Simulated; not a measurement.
Reactions of CH8GeSSi, SMILES `[SiH3][CH2][GeH2][SH]`.

Program: an electronic-structure code. Geometries: PBE0-D4/def2-TZVP. ΔE: electronic, gas phase. CCSD(T)/CBS is the MP2 limit (def2-TZVPP, def2-QZVPP) plus CCSD(T) − MP2 in def2-TZVPP, frozen cores. This one scheme is used for every species. Functionals use def2-TZVPP. Triplets are unrestricted, without spin–orbit coupling. Elements past krypton have def2 core potentials. For Ge, Sn outer-core shells are correlated without core-valence functions, which leaves a few kJ/mol of doubt a bond. Scalar relativity is left out up to krypton. One conformer a species, not always the lowest.

| reaction | CCSD(T)/CBS(def2) (kcal/mol) |
| --- | --- |
| `[SiH3][CH2][GeH2][SH]` + `FCS` → `FCSC[SiH3]` + `[SH][GeH3]` | ? |
| `[SiH3][CH2][GeH2][SH]` → `[CH2]` (triplet) + `[SiH3][GeH2][SH]` | 109.3 |
| `[SiH3][CH2][GeH2][SH]` + `C[S][Sn][OH]` → `C[S][Sn][O][SiH3]` + `[CH3][GeH2][SH]` | -25.1 |
| `[SiH3][CH2][GeH2][SH]` → `[CH3][GeH]([SiH3])[SH]` | -3.6 |
| `[SiH3][CH2][GeH2][SH]` + H–F → `F[CH2][GeH2][SH]` + SiH₄ | 29.2 |

Fill in the missing values. (Estimate.)

Computed: `[SiH3][CH2][GeH2][SH]` + `FCS` → `FCSC[SiH3]` + `[SH][GeH3]`: +11.4 kcal/mol.

Largest T1 diagnostic: 0.016, for `C[S][Sn][OH]`.

Wall times of runs on species here: PBE0-D4/def2-TZVP vibrational analysis (8 runs), 1.2 s to 2.8 min each. They ran on 2 to 4 threads of various AMD EPYC, Arm Neoverse and Intel Xeon processors (where recorded). Some shared hosts; development build.
